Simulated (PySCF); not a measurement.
Isomers of C8H11N, mass 121.089 u with the commonest isotopes. Method: PBE0/pcSseg-1 in PySCF (dipole) on a GFN2-xTB geometry, gas phase. One conformer each, none proved a minimum here; rigid rotors.

**Question.** Order these by radius of gyration √(Σ m r²/M), smallest first.
A. `[CH2:1]=[CH:2][C@@H:3]1[CH2:4][CH2:5][CH2:6][C@H:7]1[C:8]#[N:9]` with C1–C2–C3–C4 -124°, C2–C3–C4–C5 -157°, C3–C4–C5–C6 43°, C4–C5–C6–C7 -34°, C5–C6–C7–C8 -108°
B. `N#C[C@@H]1C[C@@H]2CC[C@H]1C2`
C. `N#C[C@]12CCC[C@H](C1)C2`
D. `[CH:1]#[C:2][CH2:3][C@@H:4]([CH3:5])[C@@H:6]([CH3:7])[C:8]#[N:9]` with C2–C3–C4–C5 174°, C3–C4–C6–C7 172°
E. `[C@H]1(C#N)[C@@H]2[C@H](C)C[C@H]1C2`
F. `[CH:1]#[C:2][C@@H:3]1[CH2:4][C@@H:5]([CH3:6])[CH2:7][CH:8]=[N:9]1` with C2–C3–C4–C5 -73°, C3–C4–C5–C6 177°, C4–C5–C7–C8 43°, C5–C7–C8–N9 -14°

**Answer.** B (1.906 Å), C (1.974 Å), E (2.031 Å), F (2.059 Å), A (2.142 Å), D (2.190 Å).

**Question.** Order these by rotational constant A, smallest first.
A. `[C@H]12C[C@](CCC2)(C#N)C1`
B. `C[C@@H]1C[C@H]2C[C@@H]1[C@@H]2C#N`
C. `[CH:1]#[C:2][C@@H:3]1[CH2:4][C@@H:5]([CH3:6])[CH2:7][CH:8]=[N:9]1` with C2–C3–C4–C5 -73°, C3–C4–C5–C6 177°, C4–C5–C7–C8 43°, C5–C7–C8–N9 -14°
D. `C1[C@H]2C[C@@H](C1)C[C@H]2C#N`
E. `[CH:1]#[C:2][CH2:3][C@@H:4]([CH3:5])[C@@H:6]([CH3:7])[C:8]#[N:9]` with C2–C3–C4–C5 174°, C3–C4–C6–C7 172°
F. `N(C)(c1ccccc1)C`
G. `[CH2:1]=[CH:2][C@@H:3]1[CH2:4][CH2:5][CH2:6][C@H:7]1[C:8]#[N:9]` with C1–C2–C3–C4 -124°, C2–C3–C4–C5 -157°, C3–C4–C5–C6 43°, C4–C5–C6–C7 -34°, C5–C6–C7–C8 -108°

**Answer.** G (1925 MHz), E (2064 MHz), C (2414 MHz), D (3033 MHz), B (3295 MHz), A (3383 MHz), F (3550 MHz).

**Question.** Order these by rotational constant C, largest first.
A. `[CH:1]#[C:2][CH2:3][C@@H:4]([CH3:5])[C@@H:6]([CH3:7])[C:8]#[N:9]` with C2–C3–C4–C5 174°, C3–C4–C6–C7 172°
B. `N#C[C@]12CCC[C@H](C1)C2`
C. `N#C[C@@H]1C[C@@H]2CC[C@H]1C2`
D. `[CH2:1]=[CH:2][C@@H:3]1[CH2:4][CH2:5][CH2:6][C@H:7]1[C:8]#[N:9]` with C1–C2–C3–C4 -124°, C2–C3–C4–C5 -157°, C3–C4–C5–C6 43°, C4–C5–C6–C7 -34°, C5–C6–C7–C8 -108°
E. `[CH:1]#[C:2][C@@H:3]1[CH2:4][C@@H:5]([CH3:6])[CH2:7][CH:8]=[N:9]1` with C2–C3–C4–C5 -73°, C3–C4–C5–C6 177°, C4–C5–C7–C8 43°, C5–C7–C8–N9 -14°
F. `CN(C)c1ccccc1`
G. `[C@@H]1([C@@H]2[C@H](C)C[C@H]1C2)C#N`

**Answer.** C (1371 MHz), B (1183 MHz), G (1130 MHz), E (1095 MHz), A (1065 MHz), D (967.2 MHz), F (931.0 MHz).

```json
{"SMILES": "C[C@@H]1C[C@H]2C[C@@H]1[C@@H]2C#N", "point group": "C1", "Ia (u·Å²)": "153.40", "Ib (u·Å²)": "398.04", "Ic (u·Å²)": "447.13", "κ": "-0.87", "μa (D)": "4.40", "μb (D)": "0.80", "μc (D)": "0.19"}
{"SMILES": "N#C[C@]12CCC[C@H](C1)C2", "point group": "C1", "Ia (u·Å²)": "149.40", "Ib (u·Å²)": "366.75", "Ic (u·Å²)": "427.16", "κ": "-0.82", "μa (D)": "4.49", "μb (D)": "0.26", "μc (D)": "0.04"}
{"SMILES": "C=C[C@@H]1CCC[C@H]1C#N", "point group": "C1", "Ia (u·Å²)": "262.55", "Ib (u·Å²)": "326.24", "Ic (u·Å²)": "522.51", "κ": "0.22", "μa (D)": "1.25", "μb (D)": "3.82", "μc (D)": "1.27"}
{"SMILES": "C#C[C@@H]1C[C@@H](C)CC=N1", "point group": "C1", "Ia (u·Å²)": "209.33", "Ib (u·Å²)": "355.89", "Ic (u·Å²)": "461.57", "κ": "-0.51", "μa (D)": "2.19", "μb (D)": "1.01", "μc (D)": "0.23"}
{"SMILES": "N#C[C@@H]1C[C@@H]2CC[C@H]1C2", "point group": "C1", "Ia (u·Å²)": "166.62", "Ib (u·Å²)": "344.47", "Ic (u·Å²)": "368.59", "κ": "-0.88", "μa (D)": "3.96", "μb (D)": "1.29", "μc (D)": "0.94"}
{"SMILES": "C#CC[C@@H](C)[C@@H](C)C#N", "point group": "C1", "Ia (u·Å²)": "244.83", "Ib (u·Å²)": "442.06", "Ic (u·Å²)": "474.68", "κ": "-0.84", "μa (D)": "1.20", "μb (D)": "2.62", "μc (D)": "2.52"}
{"SMILES": "CN(C)c1ccccc1", "point group": "Cs", "Ia (u·Å²)": "142.35", "Ib (u·Å²)": "408.08", "Ic (u·Å²)": "542.83", "κ": "-0.77", "μa (D)": "2.05", "μb (D)": "0.00", "μc (D)": "0.28"}
```

Time and hardware: 7 timed runs behind this (PBE0/pcSseg-1 NMR shielding; inputs of 20 atoms) took 30 to 55 s of wall time each (median 34 s), on one thread of Arm Neoverse V1 or Arm Neoverse V2 (where recorded). Some hosts were shared, so the times are rough.
